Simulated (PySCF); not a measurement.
Order these species by their calculated properties.

Each SMILES stands for a single optimised conformer of the isolated species, non-relativistic unless stated. Electronic properties by PySCF.

The conformers computed, where there is a choice (atom-mapped SMILES and torsion angles):
- `[CH3:1][C:2]([C:3](=[O:4])[F:5])=[C:6]([SiH3:7])[SiH3:8]`: C1–C2–C3–O4 180°
- `[O:1]=[CH:2][SiH2:3][CH2:4]/[C:5]([SiH3:6])=[CH:7]\[F:8]`: O1–C2–Si3–C4 -9°, C2–Si3–C4–C5 43°, Si3–C4–C5–Si6 -96°
- `[CH3:1][O:2][CH2:3][S:4][Si@@H:5]1[CH2:6][C@H:7]1[F:8]`: C1–O2–C3–S4 179°, O2–C3–S4–Si5 1°, C3–S4–Si5–C6 -96°
- `[CH2:1]=[CH:2][c:3]1[cH:4][cH:5][cH:6][c:7]([F:8])[cH:9]1`: C1–C2–C3–C4 180°
- `[N:1]#[C:2][C@@:3]1([F:4])[O:5][C@H:6]1[CH:7]([F:8])[F:9]`: O5–C6–C7–F8 139°
- `[CH3:1][S@@:2](=[O:3])[c:4]1[cH:5][n:6][cH:7][n:8][cH:9]1`: C1–S2–C4–C5 -105°
- `[N:1]#[C:2][c:3]1[cH:4][cH:5][cH:6][c:7]([SH:8])[c:9]1[NH2:10]`: H–S8–C7–C6 -132°, H–N10–C9–C7 170°, H–N10–C9–C7 27°
- `[CH:1]#[C:2][c:3]1[cH:4][n:5][n:6][cH:7][c:8]1[S:9][CH3:10]`: C7–C8–S9–C10 177°
- `[CH3:1][CH2:2][N:3]([CH3:4])[PH-:5]`: C1–C2–N3–C4 77°, H–P5–N3–C2 115°
- `[CH3:1][N:2]([CH3:3])[CH2:4][PH-:5]`: C1–N2–C4–P5 178°, H–P5–C4–N2 -60°
- `[PH2:1][P:2](=[S:3])([CH:4]1[CH2:5][CH2:6]1)[CH:7]1[CH2:8][CH2:9]1`: P1–P2–C4–C5 -32°, P1–P2–C7–C8 159°, H–P1–P2–S3 66°, H–P1–P2–S3 -26°

The conformers of `CC[Si@@H]1O[SiH2]O[Si@H](N)O1` aren't listed.

Problem. Rank by electronic spatial extent ⟨r²⟩ about the centre of nuclear charge, highest first (B3LYP/def2-SVPD at GFN2-xTB geometries).
A. `C[C@@H](F)C#P`
B. `CC(C(=O)F)=C([SiH3])[SiH3]`
C. `O=C[SiH2]C/C([SiH3])=C\F`
D. `C=Cc1cccc(F)c1`
E. `COCS[Si@@H]1C[C@H]1F`

Solution. E (1681 bohr²), B (1564 bohr²), C (1457 bohr²), D (1239 bohr²), A (615 bohr²).

Problem. By how much do the two ends of that ranking differ?

Solution. By 1066 bohr², between `COCS[Si@@H]1C[C@H]1F` and `C[C@@H](F)C#P`.

Problem. Rank by static isotropic polarisability, highest first (B3LYP/def2-SVPD at GFN2-xTB geometries).
A. `CC(C(=O)F)=C([SiH3])[SiH3]`
B. `C=Cc1cccc(F)c1`
C. `O=C[SiH2]C/C([SiH3])=C\F`
D. `P#C[C@H](F)C`
E. `COCS[Si@@H]1C[C@H]1F`

Solution. A (106.8 au), C (104.7 au), E (102.9 au), B (97.1 au), D (62.4 au).

Problem. Rank by HOMO energy, highest first (PBE0/pcSseg-1 at GFN2-xTB geometries).
A. `C#Cc1cnncc1SC`
B. `CC[Si@@H]1O[SiH2]O[Si@H](N)O1`
C. `C[S@@](=O)c1cncnc1`
D. `N#C[C@@]1(F)O[C@H]1C(F)F`
E. `N#Cc1cccc(S)c1N`

Solution. E (-6.66 eV), A (-6.82 eV), C (-7.24 eV), B (-7.78 eV), D (-9.86 eV).

Problem. By how much do the two ends of that ranking differ?

Solution. By 3.20 eV, between `N#Cc1cccc(S)c1N` and `N#C[C@@]1(F)O[C@H]1C(F)F`.

Problem. Rank by lowest triplet excitation (Tamm–Dancoff), highest first (TDA B3LYP/def2-SVPD at GFN2-xTB geometries).
A. `COCS[Si@@H]1C[C@H]1F`
B. `C[C@@H](F)C#P`
C. `O=C[SiH2]C/C([SiH3])=C\F`
D. `C(=C)c1cccc(F)c1`

Solution. A (4.69 eV), B (3.33 eV), D (3.21 eV), C (2.60 eV).

Problem. Give the two extremes of that set in kJ/mol.

Solution. `O=C[SiH2]C/C([SiH3])=C\F`: 251 kJ/mol; `COCS[Si@@H]1C[C@H]1F`: 452 kJ/mol.

Problem. Rank by smallest rotational constant, lowest first (GFN2-xTB).
A. `N#C[C@@]1(F)O[C@H]1C(F)F`
B. `PP(=S)(C1CC1)C1CC1`
C. `C[S@@](=O)c1cncnc1`
D. `C(C)N([PH-])C`
E. `CN(C)C[PH-]`
F. `N#Cc1cccc(S)c1N`
G. `C[C@@H](F)C#P`

Solution. F (0.626 GHz), B (0.768 GHz), C (0.845 GHz), A (0.980 GHz), G (1.832 GHz), E (1.899 GHz), D (1.978 GHz).

Problem. Rank by dipole moment, lowest first (PBE0/pcSseg-1 at GFN2-xTB geometries).
A. `C1(P(P)(=S)C2CC2)CC1`
B. `C[S@@](=O)c1cncnc1`
C. `N#C[C@@]1(F)O[C@H]1C(F)F`
D. `N#Cc1cccc(S)c1N`
E. `C#Cc1cnncc1SC`

Solution. C (1.92 D), D (2.87 D), B (3.22 D), A (3.73 D), E (5.63 D).

Problem. Give the two extremes of that set in atomic units.

Solution. `N#C[C@@]1(F)O[C@H]1C(F)F`: 0.75 au; `C#Cc1cnncc1SC`: 2.22 au.

Wall-clock times: PBE0/pcSseg-1 NMR shielding (8 runs, 11 to 21 atoms), 18 s to 2.2 min each; TDDFT B3LYP/def2-SVPD (5 runs, 9 to 17 atoms), 29 s to 1.9 min each. They ran on one thread of various Arm Neoverse and Intel Xeon processors (where recorded). This isn't a like-for-like benchmark. Some hosts were shared with other jobs, which can slow a run.
